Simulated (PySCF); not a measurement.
Molecule: SMILES C1([SiH3])=CC=CC=N1, C5H7NSi.

Bonds (- single, = double, # triple, : aromatic): Si1-C2, C2:C3, C3:C4, C4:C5, C5:C6, C6:N7, N7:C2. Si1 carries H8, H9, H10; C3 carries H11; C4 carries H12; C5 carries H13; C6 carries H14.

Frames of a GFN2-xTB Langevin trajectory at 400 K; GIAO PBE0/pcSseg-1 shieldings in PySCF 2.14.0 with density-fitted response routines, gas phase, non-relativistic; equivalent atoms averaged within each frame.

Referencing at the same level of theory: ²⁹Si (σ = 349.16 ppm) and ¹³C (σ = 186.93 ppm) and ¹H (σ = 31.72 ppm) against TMS; ¹⁵N (σ = 267.73 ppm) vs NH3. The references are static minima.

Question: How do the shifts (ppm) fluctuate along the trajectory?

Answer: 
```csv
time (fs),Si1,C2,C6,C4,C3,C5,N7,H14,H13,H12
optimised geometry,-74.5,167.2,155.4,140.0,136.8,127.6,384.2,9.12,7.34,7.84
250,-67.8,170.1,156.4,135.6,132.4,130.1,402.1,9.63,7.47,7.45
425,-69.3,167.6,159.5,144.7,142.8,132.3,382.5,9.51,8.52,8.21
625,-72.3,171.3,160.9,133.8,140.4,132.7,361.9,9.38,7.79,7.08
800,-58.8,172.9,157.3,134.7,149.4,129.4,421.4,9.26,7.59,8.23
1000,-61.5,164.8,155.7,152.4,136.4,129.8,398.2,9.52,8.14,8.17
mean of frames,-65.9,169.3,158.0,140.2,140.3,130.8,393.2,9.46,7.90,7.83
standard deviation,5.6,3.2,2.2,8.1,6.5,1.5,22.3,0.14,0.43,0.53
```

5 frames give an uncertainty of the mean of about the standard deviation over 2.2 at best, since frames this close in time may not be independent; classical motion lacks zero-point vibration, and the reference would need the same averaging.

Time and hardware: 6 timed runs behind this (PBE0/pcSseg-1 NMR shielding; inputs of 14 atoms) took 24 to 47 s of wall time each (median 43 s), on one thread of Intel Xeon at 2.5 GHz (where recorded). Some hosts were shared, so the times are rough.
